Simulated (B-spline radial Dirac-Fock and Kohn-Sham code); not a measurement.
**How core holes in Lu³⁺ decay**

System: the Lu³⁺ ion, configuration [Xe] 4f14, inside a Watson sphere of charge -3 and radius 3 Å (a model of the Madelung potential; inside it an electron's potential energy is raised by 14.4 eV).

The run's input, task.json:

```json
{"items": [{
  "Z": 71,
  "q": 3,
  "cfg": [[1, 0, 2], [2, 0, 2], [2, 1, 6], [3, 0, 2], [3, 1, 6], [3, 2, 10], [4, 0, 2], [4, 1, 6], [4, 2, 10], [4, 3, 14], [5, 0, 2], [5, 1, 6]],
  "A": 175,
  "rrms": 5.37,
  "watson": [-3, 3.0],
  "do": ["binding", "quiet", "decay"],
  "holes": ["K", "L1", "L2", "L3", "M1", "M2", "M3", "M4", "M5", "N1", "N2", "N3", "N4", "N5", "N6", "N7"]
}]}
```

Run with: `python xray_run.py task.json out`

Method: independent-particle rates on relativistic LDA orbitals of the hole state (multipoles up to L = 3, Coulomb Auger matrix elements, transition energies from Dirac-Fock). Computed with a radial atomic solver.

Partial widths are in eV. Coster-Kronig decay leaves a hole in the same principal shell; its rates are the weakest part of the model, often 1.5 to 2.5 times too large and more for N holes. Holes without an open Auger channel, or with an unreliable SCF state, are not listed.

```csv
hole,radiative,Auger,Coster-Kronig,total,fluorescence yield,lifetime (fs)
K,31.4,1.51,0,32.9,0.954,0.0200
L1,0.665,1.85,2.90,5.42,0.123,0.122
L2,1.13,2.73,0.650,4.51,0.250,0.146
L3,1.02,3.40,0,4.42,0.231,0.149
M1,0.0228,0.910,16.4,17.3,0.00132,0.0379
M2,0.0235,1.01,10.0,11.1,0.00212,0.0595
M3,0.0243,1.19,8.45,9.67,?,?
M4,0.0264,1.50,0,1.53,0.0172,0.430
M5,0.0249,1.56,0,1.58,0.0157,0.415
N1,0.000688,0.0730,12.8,12.8,5.35e-05,0.0512
N2,0.00125,0.0735,13.1,13.2,9.53e-05,0.0500
N3,0.000806,0.0796,9.75,9.83,8.20e-05,0.0669
N4,0.00109,0.0608,6.59,6.65,0.000163,0.0990
N5,0.000980,0.0697,6.38,6.45,0.000152,0.102
```

Problem. What are the fluorescence yield and the lifetime of the M3 hole?

Solution. The yield is the radiative width over the total, 0.00251, and the lifetime is ħ/Γ = 0.0680 fs.
